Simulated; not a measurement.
Kinetic energies: the exact non-interacting value of the Kohn-Sham orbitals and orbital-free approximations, as 100 (|E| - |E exact|)/|E exact|, negative where the magnitude is too small. Species: Og [Rn] 5f14 6d10 7s2 7p6; Tc+ [Kr] 4d5 5s1. Calculated with a radial shooting solver on a logarithmic mesh with Libxc functionals: non-relativistic Kohn-Sham, exchange-only LDA, spin-polarised, spherical densities, point nucleus. Every spin shell is full or empty, so the densities are truly spherical. Functionals are evaluated on that one density, not self-consistently.

functional            Og      Tc+
exact (hartree)  46303.5  4198.17
Thomas-Fermi       -4.08    -5.53
von Weizsacker    -68.96   -56.33
TF + vW           +26.96   +38.13
TF + vW/9          -0.63    -0.68
LC94               +0.03    +0.07
APBEK              +0.03    +0.14
revAPBEK           +0.15    +0.33
Perdew 92          -0.62    -0.67
Thakkar            -0.89    -0.51
Pearson            -0.74    -0.96
LKT               +13.74   +20.33
PG1               +10.67   +16.01
DePristo-Kress     -0.22    -0.07
Ernzerhof          -0.46    -0.38

Time and hardware: of two timed runs behind this, the shorter needed 0.29 s of wall time and the longer 0.51 s, on one thread (processor not recorded).
